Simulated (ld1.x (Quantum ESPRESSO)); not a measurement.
## Which change was made? (Po, ultrasoft)

```json
{"Element": "polonium (Po)", "Generator": "ld1.x (Quantum ESPRESSO) 7.5", "Type": "ultrasoft", "Functional": "PBE", "Relativity": "scalar-relativistic", "Frozen core": "[Xe] 4f14 5d10", "Valence charge": "6", "Reference configuration": "6s1 6p5", "Partial waves": "6s (bound): rcut 1.25, rcutus 1.75 bohr; 6s channel at -0.15 Ry: rcut 1.25, rcutus 1.75 bohr; 6p (bound): rcut 1.35, rcutus 1.90 bohr; 6p channel at 2.05 Ry: rcut 1.35, rcutus 1.90 bohr; 6d channel at 0.4 Ry: rcut 1.85, rcutus 2.00 bohr; 6d channel at 2.75 Ry: rcut 1.85, rcutus 2.00 bohr", "Local potential": "all-electron potential smoothed inside 1.45 bohr (lloc = -1)", "Core correction": "a·sin(br)/r model core, default radius (core density twice the valence density)", "Augmentation charge": "built from norm-conserving waves at rcut, not smoothed further"}
```

Cutoffs, loose and tight: the cutoffs (Ry, on a coarse ladder) from which the occupation-weighted sum of valence levels, in a spherical-Bessel basis at the reference potential, stays within 10 and 1 mRy of its value at 400 Ry. They do not see the model core or the augmentation charge, which bear on the density cutoff. Test errors are all-electron minus pseudo excitation energies from the reference, over the configurations 6s2 6p4; 6s2 6p3; 6s2 6p2; 6s2 6p3.5; 6s2 6p1; 6s2 6p4.3; 6s2 6p0; variants that change the core or the reference have their own tests. The largest error is taken over the tests solved by every variant that gives reliable tests at all, those not shown here included: 6s2 6p0; 6s2 6p1; 6s2 6p2; 6s2 6p3; 6s2 6p3.5; 6s2 6p4; 6s2 6p4.3.

The base gives: outcome: generated, overlap not positive; bound ghosts: s, p (d not tested, overlap not positive); largest test error (meV): -404.

Question: After one change the result is: outcome: generated; cutoff, loose: 8 Ry; cutoff, tight: 21 Ry; bound ghosts: s, d; largest test error (meV): -394. Which change was it?
A. all radii but the core radius scaled by about 1.15 (s 2.02, p 2.18, d 2.30 bohr, rcut 1.44/1.56/2.12); local potential all-electron potential smoothed inside 1.66 bohr (lloc = -1)
B. augmentation PSQ, inside the norm-conserving radii
C. type PAW; local potential all-electron potential smoothed inside 1.35 bohr (lloc = -2); augmentation BG, radius 0.90 bohr

Answer: A. The others give: augmentation PSQ, inside the norm-conserving radii → outcome: failed: chargeps: negative rho | type PAW; local potential all-electron potential smoothed inside 1.35 bohr (lloc = -2); augmentation BG, radius 0.90 bohr → outcome: failed: new_paw_hamiltonian: negative rho. A file whose overlap is not positive is unfit for use, and its test errors describe a broken file.

Timing: 4 timed runs behind this (2 unconverged or failed) lasted 0.16 to 2.1 s of wall time each, on one thread (processor not recorded).
